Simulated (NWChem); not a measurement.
```csv
,SMILES,formula,geometry optimised at
A,[O+]#[C-]->[Ag][I],CAgIO,PBE0/def2-SVP
B,[F][La]([Cl])[Cl],LaCl2F,PBE0/def2-SVP
C,[SiH3][TeH],SiH4Te,PBE0/def2-SVP
D,CS[SiH2]F,CH5FSSi,B3LYP/6-31G* (spherical d)
```

Problem. Rank by dipole moment, lowest first, as NWChem gives it at M06-2X/def2-SVP; def2 core potentials past Kr. Flexible species stand in one conformer each, which need not be the lowest.

Solution. C (0.79 D), D (1.73 D), B (3.31 D), A (6.62 D)
